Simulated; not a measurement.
Harmonic frequencies (cm⁻¹) at PBE0-D4/def2-TZVP from the program: 17, 33, 64, 171, 210, 250, 302, 310, 443, 622, 622, 645, 654, 847, 871, 871, 937, 1110, 2180, 2188, 2204.

Each molecule was computed in one conformer, which needn't be the lowest.

(1) Which molecule is it?
A. `F[Si](Cl)(Cl)[O][GeH3]`
B. `O[SiH2]CC[SiH3]`
C. `O[SiH](F)[O][GeH3]`
D. `O[SiH2][GeH3]`

## Answers

(1) A.

Wall-clock times of runs on species here: PBE0-D4/def2-TZVP vibrational analysis (4 runs), 34 s to 3.3 min each. They ran on 2 to 4 threads of AMD EPYC 7R13 or Intel Xeon Platinum 8581C (where recorded), plus one NVIDIA H100 GPU for 2 of the runs. Some shared hosts and GPUs; development build.
